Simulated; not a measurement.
Cs III, configuration [Kr] 4d10 5s2 5p5.

All-electron calculation, Dirac Kohn-Sham, BLYP, spin-unpolarised, spherical densities, point nucleus; open shells are shared between the two j in proportion to 2j + 1; speed of light set to 13703.6 atomic units (100 times the physical value, a model run). Program: a radial shooting solver on a logarithmic mesh with Libxc functionals.

Energy parts (Ry):
part                       energy
total                 -15111.4543
kinetic                15106.9112
electron-nucleus      -35756.8064
Hartree                 5911.1516
exchange-correlation    -372.7107

Orbitals (lengths in bohr, moments of r in powers of bohr):
orbital     occ.  eigenvalue (Ry)     <r^2>      <r>
1s1/2          2        -2517.633  0.001021  0.02763
2s1/2          2        -385.5541   0.01653   0.1187
2p1/2          2        -363.4201   0.01238   0.1010
2p3/2          4        -363.4177   0.01238   0.1010
3s1/2          2        -81.00873    0.1119   0.3133
3p1/2          2        -71.58957    0.1065   0.3034
3p3/2          4        -71.58913    0.1065   0.3034
3d3/2          4        -54.05467   0.08853   0.2740
3d5/2          6        -54.05457   0.08853   0.2740
4s1/2          2        -16.15767    0.5920   0.7245
4p1/2          2        -12.76602    0.6429   0.7519
4p3/2          4        -12.76593    0.6429   0.7519
4d3/2          4         -6.90148    0.8022   0.8306
4d5/2          6         -6.90146    0.8022   0.8306
5s1/2          2         -2.94963     3.527    1.772
5p1/2    1.66667         -2.09101     4.570    2.011
5p3/2    3.33333         -2.09100     4.570    2.011

The highest occupied level is 5p3/2 at -28.449 eV. The density falls to 0.001 e/bohr^3 at r = 3.85 bohr.

Timing: the run behind this took 0.14 s of wall time on one thread (processor not recorded).
